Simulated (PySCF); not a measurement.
Spinor energies of Pa⁷⁹⁺ (protactinium, charge +79)

Start: [Ne] 3s2. Calculated with PySCF 2.14 in an uncontracted even-tempered set (17 s from 11 bohr⁻², ratio 2.6; 14 p from 15 bohr⁻², ratio 2.6; 6 d from 15 bohr⁻², ratio 2.8; 4 f from 200 bohr⁻², ratio 2.8): generalised Hartree-Fock with the X2C-1e Hamiltonian and a Gaussian nucleus; spin-orbit coupling (SO) screened by Boettger's factors.

```json
{"spinor shell": "1s1/2", "electrons": "2", "ε, screened SO (eV)": "-121098.5", "weight of nominal j (screened SO)": "1.000", "rms radius, screened SO (bohr)": "0.0155"}
{"spinor shell": "2s1/2", "electrons": "2", "ε, screened SO (eV)": "-28670.6", "weight of nominal j (screened SO)": "1.000", "rms radius, screened SO (bohr)": "0.0620"}
{"spinor shell": "2p1/2", "electrons": "2", "ε, screened SO (eV)": "-27969.7", "weight of nominal j (screened SO)": "1.000", "rms radius, screened SO (bohr)": "0.0519"}
{"spinor shell": "2p3/2", "electrons": "4", "ε, screened SO (eV)": "-24244.2", "weight of nominal j (screened SO)": "1.000", "rms radius, screened SO (bohr)": "0.0609"}
{"spinor shell": "3s1/2", "electrons": "2", "ε, screened SO (eV)": "-11673.2", "weight of nominal j (screened SO)": "1.000", "rms radius, screened SO (bohr)": "0.149"}
```

| quantity | screened SO |
| --- | --- |
| E (hartree) | -18560.84013 |
| M_J | 0 |
| ⟨J²⟩ | 0.000 |
| ⟨L²⟩ | 0.091 |
| ⟨S²⟩ | 0.091 |

Breit and QED terms are absent; they matter most for the inner s and p1/2 levels.

Densities and radii are taken from the X2C orbitals without a picture-change correction, which distorts them close to the nucleus.
